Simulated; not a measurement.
Results of a calculation; reference values are marked as such.
Question: Valence configurations of the protactinium ion Pa2+ (all share [Rn]). Level of theory: Dirac Kohn-Sham, PBE, spin-unpolarised, spherical densities, finite nucleus; open shells fill j = l - 1/2 first; Fermi nuclear charge, rms radius 5.6995 fm (a radial shooting solver on a logarithmic mesh with Libxc functionals). Order these by energy: 5f2 6d1; 5f3; 5f2 7s1; 5f2.5 6d0.5; 5f2 7p1; 5f1 6d1 7s1; 5f1 6d1 7p1; 5f1 6d2; 6d1 7p2; 5f1.5 6d1 7p0.5.

Answer: From the lowest, in eV above it: 5f2.5 6d0.5 0.000; 5f2 7s1 0.079; 5f3 0.185; 5f2 6d1 0.213; 5f1 6d2 1.994; 5f1 6d1 7s1 2.389; 5f1.5 6d1 7p0.5 2.807; 5f2 7p1 3.895; 5f1 6d1 7p1 6.408; 6d1 7p2 16.910. NIST lists [Rn] 5f2 6d1 as the ground configuration; this level of theory puts 5f2.5 6d0.5 lower, by 0.213 eV. The energies are those of spherical spin-averaged densities, not of single terms.

Run times: 10 timed runs behind this took 0.21 to 0.24 s of wall time each (median 0.22 s), on one thread (processor not recorded).
